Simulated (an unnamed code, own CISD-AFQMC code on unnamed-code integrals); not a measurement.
C2H2N2, SMILES `C=NC#N` (charge 0, multiplicity 1).

Cartesian coordinates (Å):
SMILES: N(C#N)=C
```xyz
6

C     -0.9507    -0.0506    -0.0826
N      0.1556    -0.5168    -0.5025
C      1.3165    -0.0278    -0.0563
N      2.3721     0.3209     0.2628
H     -1.8665    -0.4811    -0.4751
H     -1.0271     0.7554     0.6480
```
Charge 0, multiplicity 1.

Frozen-core correlation energies in cc-pVDZ at a geometry from B3LYP-D3(BJ)/def2-TZVP, on an HF energy of -185.76579 Ha (<S^2> = 0.00, restricted and unstable towards unrestricted orbitals). Wave-function levels are from the unnamed code, the walk from an own CISD-AFQMC code on the unnamed code integrals (time step 0.005/Ha, trial state from CCSD amplitudes, largest double 0.09).

```json
[
 {"level": "MP2", "correlation energy (mHa)": "-564.7"},
 {"level": "CCSD", "correlation energy (mHa)": "-584.3"},
 {"level": "CCSD(T)", "correlation energy (mHa)": "-608.9"}
]
```

**Question.** What correlation energy does phaseless AFQMC give, and where does it lie among these levels?

**Answer.** -610.5 ± 0.4 mHa (one standard error). AFQMC minus each level: MP2 -45.8 mHa, CCSD -26.2 mHa, CCSD(T) -1.6 mHa.
